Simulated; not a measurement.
Species: dimethoxy(prop-2-enyl)borane, C₅H₁₁BO₂, net charge 0, singlet state. 
Coordinates optimised at B3LYP-D3(BJ)/def2-TZVP:
```xyz
19

C      2.7267    -0.9700    -0.9512
C      1.5277    -1.3093    -0.4921
C      0.8885    -0.7635     0.7526
B     -0.2711     0.2645     0.4108
O     -1.4810    -0.0735    -0.1277
C     -1.8655    -1.3969    -0.4562
O     -0.0359     1.5814     0.6598
C     -1.0044     2.5768     0.3438
H      3.3581    -0.2659    -0.4212
H      3.1178    -1.3839    -1.8717
H      0.9372    -2.0184    -1.0662
H      0.4915    -1.5915     1.3517
H      1.6359    -0.2511     1.3601
H     -1.4184    -2.1320     0.2163
H     -1.5750    -1.6321    -1.4823
H     -2.9502    -1.4612    -0.3759
H     -1.2205     2.5860    -0.7262
H     -1.9364     2.4032     0.8848
H     -0.5876     3.5386     0.6378
```
Charge 0, spin multiplicity 1.

Dipole moments at this geometry, in debye (magnitudes).

| level | program | dipole (D) |
|---|---|---|
| PBE/def2-TZVPD | unnamed code | 1.60 |
| BLYP/def2-TZVPD | unnamed code | 1.62 |
| BHLYP/def2-TZVPD | unnamed code | 1.66 |
| r2SCANh/def2-TZVPD | unnamed code | 1.62 |
| r2SCAN0/def2-TZVPD | unnamed code | 1.62 |
| CAM-B3LYP/def2-TZVPD | unnamed code | 1.67 |
| LC-wPBE/def2-TZVPD | unnamed code | 1.66 |
| wB97M-V/def2-TZVPD | unnamed code | 1.63 |
| CCSD(T)/aug-cc-pVDZ | unnamed code | 1.61 |
